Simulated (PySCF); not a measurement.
## Assigning NMR signals

Atom-mapped SMILES (the numbers label the heavy atoms): `[CH2:1]=[C:2]([CH2:3][Cl:4])[O:5][C:6](=[O:7])[CH2:8][CH3:9]` (H(Xn): hydrogen on atom n). Ha(C1) is cis to C3; Hb(C1) is trans to C3.

- shielding tensors at PBE0/pcSseg-1 (GIAO)
- structure optimised with GFN2-xTB
- program: PySCF
- a single conformation, equivalent nuclei averaged, non-relativistic Hamiltonian, no solvent model

δ = σ(ref) − σ, references computed at the same level: 13C (σ = 186.93 ppm) and 1H (σ = 31.72 ppm) against TMS.

Q: Assign these signals to the numbered atoms. 13C{1H} NMR (computed): δ 178.4 (C), 159.7 (C), 112.8 (CH2), 53.2 (CH2), 32.1 (CH2), 10.5 (CH3).

A: 
178.4 → C6, ester carbonyl carbon: lone-pair donation from the attached heteroatom keeps it upfield of a ketone carbonyl
159.7 → C2, alkene carbon bearing oxygen: an sp2 carbon further deshielded by the attached heteroatom
112.8 → C1, β carbon of an enol-ether or enamine type C=C: the O or N lone pair pushes π density onto this β carbon and shields it
53.2 → C3, allylic sp3 CH2 bonded to Cl: deshielded by the electronegative neighbour
32.1 → C8, sp3 CH2 α to a carbonyl: the adjacent C=O deshields it moderately
10.5 → C9, methyl carbon: saturated and bonded to C and H only

Q: Assign these signals to the numbered atoms. 1H NMR (300 MHz, computed): δ 6.25 (br s, 1H), 5.49 (br s, 1H), 4.05 (s, 2H), 2.49 (q, 2H), 1.20 (t, 3H).

A: 
| δ (ppm) | atoms | environment | reason |
| --- | --- | --- | --- |
| 6.25 | Hb(C1) | hydrogen on a β carbon of an enol-ether or enamine type C=C | attached to an sp2 carbon and in the plane of the double bond |
| 5.49 | Ha(C1) | hydrogen on a β carbon of an enol-ether or enamine type C=C | – |
| 4.05 | H(C3) | hydrogen on an allylic sp3 CH2 bonded to Cl | its carbon carries Cl, hence the downfield position |
| 2.49 | H(C8) | hydrogen on an sp3 CH2 α to a carbonyl | α to C=O |
| 1.20 | H(C9) | hydrogen on a methyl carbon | – |

Carbons that carry Cl, above all several Cl atoms, come out too deshielded, partly because spin–orbit coupling is missing. Shifts are as computed. Against solution values, carbons near 30 ppm lie about +3 ppm off and those near 130 ppm about +5 ppm; carbons on Cl a further +6 ppm. Of 1211 compounds with measured shifts, 218 miss one by over three times the rms of a fit or turn the order of signals round; such compounds aren't used in these exercises. Multiplicities follow the n + 1 count of equivalent neighbours, as no J values were calculated; m marks all less simple cases, F and P coupling included.

Run time: the PBE0/pcSseg-1 NMR shielding run behind this (18 atoms in its input) took 31 s (wall time) on one thread (processor not recorded).
